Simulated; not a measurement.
Program: an electronic-structure code.

Input:

```yaml
crystal:
  lattice:
    - [7.000357, 0.0, 0.0]
    - [5.250268, 9.093731, 0.0]
    - [0.0, 0.0, 20.715768]
  atoms:
    - { symbol: Pb, position: [0.1666667, 0.1111111, 0.0482724] }
    - { symbol: Pb, position: [0.6666667, 0.1111111, 0.0482724] }
    - { symbol: Pb, position: [0.1666667, 0.4444444, 0.0482724] }
    - { symbol: Pb, position: [0.6666667, 0.4444444, 0.0482724] }
    - { symbol: Pb, position: [0.1666667, 0.7777778, 0.0482724] }
    - { symbol: Pb, position: [0.6666667, 0.7777778, 0.0482724] }
    - { symbol: Pb, position: [-0.1666667, 0.2222222, 0.1862293] }
    - { symbol: Pb, position: [0.3333333, 0.2222222, 0.1862293] }
    - { symbol: Pb, position: [-0.1666667, 0.5555556, 0.1862293] }
    - { symbol: Pb, position: [0.3333333, 0.5555556, 0.1862293] }
    - { symbol: Pb, position: [-0.1666667, 0.8888889, 0.1862293] }
    - { symbol: Pb, position: [0.3333333, 0.8888889, 0.1862293] }
    - { symbol: Pb, position: [0.0, 0.0, 0.3241863] }
    - { symbol: Pb, position: [0.5, 0.0, 0.3241863] }
    - { symbol: Pb, position: [0.0, 0.3333333, 0.3241863] }
    - { symbol: Pb, position: [0.5, 0.3333333, 0.3241863] }
    - { symbol: Pb, position: [0.0, 0.6666667, 0.3241863] }
    - { symbol: Pb, position: [0.5, 0.6666667, 0.3241863] }
    - { symbol: O, position: [0.4886789, 0.6558929, 0.5501758] }
    - { symbol: H, position: [0.5976115, 0.5561272, 0.5598303] }
    - { symbol: H, position: [0.5590287, 0.7120184, 0.5598303] }
basis:
  ecutwfc: 420.0
kpoints:
  mp_grid: { grid: [2, 1, 1] }
hamiltonian:
  xc: lda
scf:
  occupations: { method: fermi_dirac, width: 0.05 }
  lower_state_search: "off"
  max_iter: 60
md:
  timestep: 0.5
  n_steps: 25
  ensemble: nve
  initial_velocities: zero
  seed: 227108
  initial_site_velocities:
    - { site: 18, velocity: [0.00708, 0.0, -0.019451] }
    - { site: 19, velocity: [0.00708, 0.0, -0.019451] }
    - { site: 20, velocity: [0.00708, 0.0, -0.019451] }
  constraints: [{ sites: [0, 1, 2, 3, 4, 5] }]
  dt: 0.5
```

Launched with:

```bash
$ dft run input.yaml --threads 2 --pin off --max-ram 5120MiB --backend cpu --events-out ev --progress --plain --runs-dir out
```

Question: What happens when this is run?

Answer: The program refused the input.

```
Error: YAML parse error: error: line 49 column 3: unknown field `dt`, expected one of timestep, n_steps, ensemble, temperature, temperature_schedule, friction, pressure, stress_2d, fix_cell, beads, quantum_up_to, nose_hoover, initial_velocities, initial_site_velocities, seed, constraints, density_extrapolation, masses
  --> <input>:49:3
   |
47 |     - { site: 20, velocity: [0.00708, 0.0, -0.019451] }
48 |   constraints: [{ sites: [0, 1, 2, 3, 4, 5] }]
49 |   dt: 0.5
   |   ^ unknown field `dt`, expected one of timestep, n_steps, ensemble, temperature, temperature_schedule, friction, pressure, stress_2d, fix_cell, beads, quantum_up_to, nose_hoover, initial_velocities, initial_site_velocities, seed, constraints, density_extrapolation, masses
50 | checkpoint: { write: ck, compress: false, write_wavefunctions: fals…
```

The LDA dynamics run behind this (21 atoms in its input) lasted 0.02 s of wall time on 2 threads of Arm Neoverse V1. The host was shared, so the time is rough. The program was a development build.
